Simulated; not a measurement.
The multiplicity was assumed; other spin states weren't computed.

Species: CpV(C7H7) (trovacene) (charge 0, multiplicity 2).

Problem. Give a relaxed geometry from r2SCAN-D4/def2-SVP.

Solution. Several could match; the one computed here: the end point of this relaxation, one of several conformers.
Z-matrix (Å, degrees):
```
V
C 1 2.1791
H 2 1.0944 1 129.75
C 2 1.4217 3 115.41 1 -85.82
H 4 1.0945 2 115.36 3 0.23
C 4 1.4208 5 115.36 2 -171.23
H 6 1.0946 4 115.34 5 0.12
C 6 1.4212 7 115.33 4 -171.03
H 8 1.0944 6 115.40 7 -0.28
C 2 1.4217 3 115.41 4 171.63
H 10 1.0945 2 115.36 3 -0.23
C 10 1.4208 11 115.36 2 171.24
H 12 1.0946 10 115.34 11 -0.13
C 12 1.4212 13 115.33 10 171.02
H 14 1.0945 12 115.40 13 0.28
C 1 2.2477 2 115.38 3 34.57
H 16 1.0906 1 122.05 2 52.24
C 16 1.4255 17 126.00 1 -89.57
H 18 1.0905 16 126.00 17 0.00
C 16 1.4255 17 126.00 18 179.13
H 20 1.0905 16 126.00 17 0.00
C 20 1.4255 21 126.00 16 179.12
H 22 1.0906 20 126.00 21 0.00
C 22 1.4254 23 126.00 20 179.13
H 24 1.0905 22 126.00 23 0.00
```
